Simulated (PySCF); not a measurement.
An unknown gives this computed stick spectrum. Method used: PySCF 2.14.0, density-fitted response routines, TDDFT PBE0/def2-SVPD, vertical, gas phase, core orbitals frozen in the response. Geometries: GFN2-xTB, one conformer each.

| state | E (eV) | f |
| --- | --- | --- |
| S1 | 5.99 | 0.044 |
| S2 | 6.34 | 0.028 |
| S3 | 6.52 | 0.070 |
| S4 | 6.57 | 0.013 |
| S5 | 6.82 | 0.013 |
| S6 | 6.84 | 0.017 |
| S7 | 6.96 | 0.013 |
| S8 | 7.04 | 0.033 |

Triplets computed (Tamm–Dancoff): 4.23, 5.60, 5.84 eV.

Orbital energies (eV): HOMO-3 -9.32, HOMO-2 -8.20, HOMO-1 -8.00, HOMO -7.73, LUMO -0.62, LUMO+1 0.02, LUMO+2 0.23.

Question: Which structure fits? All have the formula C4H9N3Si.
A. `C=C(C)[Si](N)(N)C#N`
B. `[SiH](C)(C)n1ccnn1`
C. `N(C/C=N\[H])C[SiH2]C#N`

Answer: A. Its S1, at 5.99 eV, is the highest among the candidates; the nearest of the others has S1 at 5.54 eV. S1 is HOMO→LUMO (61%), HOMO-1→LUMO (26%), HOMO-2→LUMO (9%). Löwdin shares by element: HOMO carbon 52% or more, nitrogen 29% or more (atoms not listed hold the other 19%); LUMO carbon 55% or more, silicon 13% (atoms not listed hold the other 33%). At the same level the other candidates give, for their lowest levels:
- `C[SiH](C)n1ccnn1`: 5.54 eV (f 0.005); 6.54 eV (f 0.061); 6.95 eV (f 0.003); 7.10 eV (f 0.012); 7.13 eV (f 0.011); T1 4.60 eV; HOMO -7.45, LUMO -0.15 eV
- `[H]/N=C\CNC[SiH2]C#N`: 5.23 eV (f 0.004); 5.69 eV (f 0.008); 5.89 eV (f 0.007); 6.12 eV (f 0.004); 6.33 eV (f 0.007); T1 4.37 eV; HOMO -7.41, LUMO -0.65 eV

Conformer computed: `[CH2:1]=[C:2]([CH3:3])[Si:4]([NH2:5])([NH2:6])[C:7]#[N:8]`: C1–C2–Si4–N5 -124°, H–N5–Si4–C2 -72°, H–N5–Si4–C2 68°, H–N6–Si4–C2 174°, H–N6–Si4–C2 -47°.

Cost: 3 timed runs behind this (TDDFT PBE0/def2-SVPD; inputs of 17 atoms) needed 50 s to 2.4 min of wall time each, on one thread of Arm Neoverse V2 (where recorded). Some hosts were shared with other jobs.
